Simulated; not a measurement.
Results of a calculation; reference values are marked as such.
Charge is removed step by step from the 6p3/2 level of Rf2+, starting from [Hg] 5f14 6p(1/2: 2, 3/2: 4) 7s2. Code: a radial shooting solver on a logarithmic mesh with Libxc functionals. Model: Dirac Kohn-Sham, PBE, spin-unpolarised, spherical densities, finite nucleus; Fermi nuclear charge, rms radius 5.95 fm (estimated from 0.836 A^(1/3) + 0.57 fm).

removed (e)  E - E(0) (eV)  eigenvalue (eV)  E minus straight line (eV)
0                    0.000          -47.317                       0.000
0.1                  4.796          -48.599                      -0.587
0.2                  9.720          -49.887                      -1.046
0.3                 14.773          -51.184                      -1.375
0.4                 19.957          -52.488                      -1.574
0.5                 25.271          -53.798                      -1.643
0.6                 30.717          -55.116                      -1.580
0.7                 36.295          -56.441                      -1.385
0.8                 42.005          -57.772                      -1.057
0.9                 47.849          -59.110                      -0.595
1                   53.828          -60.455                       0.000

Removing the whole electron costs 53.828 eV by Delta-SCF, against 47.317 eV from minus the eigenvalue at the starting occupation. Slater's transition state (half an electron removed) gives 53.798 eV. Integrating minus the eigenvalue over the occupation (Janak's theorem) gives 53.828 eV. The mean slope of the eigenvalue, de/dn, is 13.1 eV per electron.

Time and hardware: 11 timed runs behind this took 0.2 to 0.22 s of wall time each (median 0.2 s), on one thread (processor not recorded).
